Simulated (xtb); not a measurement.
xtb input (GFN2-xTB) for TeCl₂ in a triplet state, which relaxes here to two unequal Te–Cl bonds (the molecule's ground state is a closed-shell singlet with equal bonds):

```bash
xtb mol.xyz --gfn 2 --ohess tight --chrg 0 --uhf 2
```
mol.xyz:
```
3

Te     0.03482280     0.02297595     1.07833561
Cl     1.09445433     1.29014740    -0.50080188
Cl    -1.12587901    -1.32999359    -0.55103572
```

Output:

```
           -------------------------------------------------
          |                Calculation Setup                |
           -------------------------------------------------

           -------------------------------------------------
          |                 G F N 2 - x T B                 |
           -------------------------------------------------

        Reference                      10.1021/acs.jctc.8b01176
      * Hamiltonian:
        H0-scaling (s, p, d)           1.850000    2.230000    2.230000
        zeta-weighting                 0.500000
      * Dispersion:
        s8                             2.700000
        a1                             0.520000
        a2                             5.000000
        s9                             5.000000
      * Repulsion:
        kExp                           1.500000    1.000000
        rExp                           1.000000
      * Coulomb:
        alpha                          2.000000
        third order                    shell-resolved
        anisotropic                    true
        a3                             3.000000
        a5                             4.000000
        cn-shift                       1.200000
        cn-exp                         4.000000
        max-rad                        5.000000

          ...................................................
          :                      SETUP                      :
          :.................................................:
          :  # basis functions                  30          :
          :  # atomic orbitals                  27          :
          :  # shells                            9          :
          :  # electrons                        20          :
          :  max. iterations                   250          :
          :  Hamiltonian                  GFN2-xTB          :
          :  restarted?                      false          :
          :  GBSA solvation                  false          :
          :  PC potential                    false          :
          :  electronic temp.          300.0000000     K    :
          :  accuracy                    1.0000000          :
          :  -> integral cutoff          0.2500000E+02      :
          :  -> integral neglect         0.1000000E-07      :
          :  -> SCF convergence          0.1000000E-05 Eh   :
          :  -> wf. convergence          0.1000000E-03 e    :
          :  Broyden damping             0.4000000          :
          :  net charge                          0          :
          :  unpaired electrons                  2          :
          ...................................................

 iter      E             dE          RMSdq      gap      omega  full diag
   1    -12.1080462 -0.121080E+02  0.118E+01    1.02       0.0  T
   2    -12.0337879  0.742583E-01  0.975E+00    0.80       1.0  T
   3    -12.0148931  0.188948E-01  0.803E+00    0.84       1.0  T
   4    -12.0905881 -0.756950E-01  0.420E+00    1.06       1.0  T
   5    -12.1519339 -0.613458E-01  0.208E+00    1.06       1.0  T
   6    -12.1526064 -0.672495E-03  0.182E+00    1.05       1.0  T
[...]
 q only:        0.426       0.495       0.700
   full:        0.406       0.469       1.001       2.993
molecular quadrupole (traceless):
                xx          xy          yy          xz          yz          zz
 q only:       -0.632      -1.484      -1.129      -0.633      -0.773       1.761
  q+dip:       -1.312      -2.263      -2.073      -0.406      -0.528       3.385
   full:       -0.880      -3.585      -2.062      -1.299      -1.561       2.942

           -------------------------------------------------
          |                Geometry Summary                 |
           -------------------------------------------------

      molecular mass/u    :      198.5090016
   center of mass at/Å    :        0.0463564       0.0417096       0.5876567
  moments of inertia/u·Å² :        0.1457659E+03   0.2086362E+03   0.3544020E+03
rotational constants/cm⁻¹ :        0.1156487E+00   0.8079919E-01   0.4756641E-01

 * 1 selected distances

     #   Z          #   Z                                           value/Å
     1  52 Te       2  17 Cl                                      2.3034689 (max)

 * 1 distinct bonds (by element types)

   Z      Z             #   av. dist./Å        max./Å        min./Å
  17 Cl  52 Te          1     2.3034689     2.3034689     2.3034689

           -------------------------------------------------
          |               Frequency Printout                |
           -------------------------------------------------
 projected vibrational frequencies (cm⁻¹)
eigval :       -0.00    -0.00    -0.00     0.00     0.00     0.00
eigval :      101.66   227.63   361.96
 reduced masses (amu)
   1: 49.45   2:118.24   3: 98.97   4: 70.90   5: 39.89   6: 60.87   7: 43.73   8: 57.46
   9: 56.00
 IR intensities (km·mol⁻¹)
   1:  0.02   2:  0.35   3:  0.13   4:  0.51   5:  1.35   6:  0.74   7:  2.11   8: 10.54
   9: 10.21
 Raman intensities (Ä⁴*amu⁻¹)
   1:  0.00   2:  0.00   3:  0.00   4:  0.00   5:  0.00   6:  0.00   7:  0.00   8:  0.00
   9:  0.00
 output can be read by thermo (or use thermo option).
 writing <g98.out> molden fake output.
 recommended (thermochemical) frequency scaling factor: 1.0
           -------------------------------------------------
          |             Thermodynamic Functions             |
           -------------------------------------------------

cs  symmetry found (for desy threshold:  0.10E+00) used in thermo

          ...................................................
          :                      SETUP                      :
          :.................................................:
          :  # frequencies                           3      :
          :  # imaginary freq.                       0      :
          :  linear?                             false      :
          :  only rotor calc.                    false      :
          :  symmetry                               cs      :
          :  rotational number                       1      :
          :  scaling factor                  1.0000000      :
Note: The following floating-point exceptions are signalling: IEEE_UNDERFLOW_FLAG IEEE_DENORMAL
normal termination of xtb
          :  rotor cutoff                   50.0000000 cm⁻¹ :
          :  imag. cutoff                  -20.0000000 cm⁻¹ :
          :.................................................:

    mode    ω/cm⁻¹     T·S(HO)/kcal·mol⁻¹    T·S(FR)/kcal·mol⁻¹   T·S(vib)
   ------------------------------------------------------------------------
       1    101.66    -1.02031 ( 94.47%)    -0.84611 (  5.53%)    -1.01068
       2    227.63    -0.56576 ( 99.77%)    -0.60745 (  0.23%)    -0.56586
   ------------------------------------------------------------------------

   temp. (K)  partition function   enthalpy   heat capacity  entropy
                                   cal/mol     cal/K/mol   cal/K/mol   J/K/mol
 298.15  VIB   4.69                 1003.029      5.243      6.402
         ROT  0.251E+06              888.752      2.981     27.687
         INT  0.118E+07             1891.781      8.224     34.089
         TR   0.271E+28             1481.254      4.968     41.743
         TOT                        3373.0350    13.1917    75.8319   317.2806

       T/K    H(0)-H(T)+PV         H(T)/Eh          T*S/Eh         G(T)/Eh
   ------------------------------------------------------------------------
    298.15    0.537527E-02    0.695006E-02    0.360302E-01   -0.290801E-01
   ------------------------------------------------------------------------

         :::::::::::::::::::::::::::::::::::::::::::::::::::::
         ::                  THERMODYNAMIC                  ::
         :::::::::::::::::::::::::::::::::::::::::::::::::::::
         :: total free energy         -12.195482738740 Eh   ::
         ::.................................................::
         :: total energy              -12.166402622091 Eh   ::
         :: zero point energy           0.001574789701 Eh   ::
         :: G(RRHO) w/o ZPVE           -0.030654906350 Eh   ::
         :: G(RRHO) contrib.           -0.029080116648 Eh   ::
         :::::::::::::::::::::::::::::::::::::::::::::::::::::

optimized geometry written to: xtbopt.xyz

           -------------------------------------------------
          | TOTAL ENERGY              -12.166402622091 Eh   |
          | TOTAL ENTHALPY            -12.159452558947 Eh   |
          | TOTAL FREE ENERGY         -12.195482738740 Eh   |
          | GRADIENT NORM               0.000322795217 Eh/α |
          | HOMO-LUMO GAP               1.900504471814 eV   |
           -------------------------------------------------

------------------------------------------------------------------------
------------------------------------------------------------------------
 total:
 SCF:
 ANC optimizer:
 analytical hessian:
```
